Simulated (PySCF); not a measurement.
Gas-phase reaction: 2 Sn(CH3)4 = 2 SnH4 + C4H10 (n-butane) + C4H6 (cyclic)

Computed with PySCF (xtb for GFN2) and rigid-rotor harmonic-oscillator thermochemistry at 1 bar. S°(298 K) at PBE0/def2-TZVP differs from the NASA 1993 table for C4H10 (n-butane) (-9 J/mol/K); whether the harmonic model or the table's entry is off was not settled. † marks an energy on the PBE0/def2-TZVP geometry and frequencies; other levels use their own. MP2 and CCSD(T) freeze the core. All species are closed-shell singlets. B3LYP is the form with VWN-RPA correlation. Sn: scalar-relativistic def2 core potential, no spin-orbit coupling. MP2 isn't extrapolated to the basis-set limit; its ΔH°(298 K) is 310.1 kJ in def2-SVP and 427.1 kJ in def2-TZVPP. CCSD(T) isn't extrapolated to the basis-set limit. The harmonic model lacks anharmonicity and excited electronic states, which grow with temperature; levels with a mode under 35 cm⁻¹ are left out. Internal rotation in Sn(CH3)4, C4H10 (n-butane) is treated as a harmonic vibration of one conformer, which makes the entropy rough.

```json
[
 {"level": "B3LYP/def2-TZVP†", "ΔE electronic, kJ": "379", "ΔH°(298 K), kJ": "327", "ΔS°(298 K), J/K": "197", "ΔG°(1000 K), kJ": "153"},
 {"level": "BLYP/def2-TZVP†", "ΔE electronic, kJ": "372", "ΔH°(298 K), kJ": "319", "ΔS°(298 K), J/K": "197", "ΔG°(1000 K), kJ": "146"},
 {"level": "CCSD(T)/def2-SVP†", "ΔE electronic, kJ": "324", "ΔH°(298 K), kJ": "272", "ΔS°(298 K), J/K": "197", "ΔG°(1000 K), kJ": "98"},
 {"level": "GFN2-xTB", "ΔE electronic, kJ": "-65", "ΔH°(298 K), kJ": "-119", "ΔS°(298 K), J/K": "173", "ΔG°(1000 K), kJ": "-269"},
 {"level": "HF/def2-TZVP†", "ΔE electronic, kJ": "335", "ΔH°(298 K), kJ": "282", "ΔS°(298 K), J/K": "197", "ΔG°(1000 K), kJ": "109"},
 {"level": "MP2/def2-SVP†", "ΔE electronic, kJ": "363", "ΔH°(298 K), kJ": "310", "ΔS°(298 K), J/K": "197", "ΔG°(1000 K), kJ": "137"},
 {"level": "MP2/def2-TZVPP†", "ΔE electronic, kJ": "480", "ΔH°(298 K), kJ": "427", "ΔS°(298 K), J/K": "197", "ΔG°(1000 K), kJ": "254"},
 {"level": "PBE0/def2-TZVP", "ΔE electronic, kJ": "399", "ΔH°(298 K), kJ": "346", "ΔS°(298 K), J/K": "197", "ΔG°(1000 K), kJ": "173"}
]
```
ΔH° is lowest at GFN2-xTB and highest at MP2/def2-TZVPP†. No reference value is set beside these.
